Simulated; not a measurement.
The numbers below are computed, except where a source is named.
All-electron atom: the polonium ion Po2+ in [Hg] 6p2. Code: a radial shooting solver on a logarithmic mesh with Libxc functionals. Model: scalar-relativistic Kohn-Sham, Slater X-alpha with alpha = 0.66, spin-polarised, spherical densities, finite nucleus; open shells are filled with parallel spins first (spin-orbit coupling, left out, can overturn this in heavy ions); Fermi nuclear charge, rms radius 5.5628 fm.

Normalised radial functions P(r) = r R(r), r in bohr:

| r | 5p up | 5p down | 5d down |
|---|---|---|---|
| 0.001085 | 0.0038 | 0.0038 | 0.0000 |
| 0.001712 | 0.0080 | 0.0080 | 0.0001 |
| 0.002701 | 0.0167 | 0.0167 | 0.0002 |
| 0.004228 | 0.0341 | 0.0341 | 0.0006 |
| 0.00667 | 0.0684 | 0.0685 | 0.0021 |
| 0.01044 | 0.1289 | 0.1290 | 0.0067 |
| 0.01647 | 0.2227 | 0.2228 | 0.0210 |
| 0.02578 | 0.3192 | 0.3194 | 0.0592 |
| 0.04068 | 0.3149 | 0.3151 | 0.1477 |
| 0.06418 | 0.0442 | 0.0442 | 0.2915 |
| 0.1005 | -0.3916 | -0.3919 | 0.3739 |
| 0.1585 | -0.3252 | -0.3254 | 0.1252 |
| 0.2481 | 0.4798 | 0.4801 | -0.4134 |
| 0.3914 | 0.4625 | 0.4628 | -0.4219 |
| 0.6126 | -0.8144 | -0.8149 | 0.4488 |
| 0.9665 | -1.1640 | -1.1648 | 1.0505 |
| 1.525 | -0.4349 | -0.4333 | 0.7096 |
| 2.387 | -0.0511 | -0.0496 | 0.2083 |
| 3.766 | -0.0012 | -0.0011 | 0.0214 |
| 5.894 | 0.0000 | 0.0000 | 0.0005 |

5p up: eigenvalue -122.74 eV, 3 radial nodes at r = 0.0672, 0.193, 0.468 bohr, <r> = 0.921 bohr, 90 % of the charge inside 1.32 bohr. 5p down: eigenvalue -122.60 eV, 3 radial nodes at r = 0.0672, 0.193, 0.468 bohr, <r> = 0.920 bohr, 90 % of the charge inside 1.32 bohr. 5d down: eigenvalue -49.542 eV, 2 radial nodes at r = 0.177, 0.501 bohr, <r> = 1.17 bohr, 90 % of the charge inside 1.74 bohr.

Run time: the calculation behind this took 0.37 s on one thread (processor not recorded).
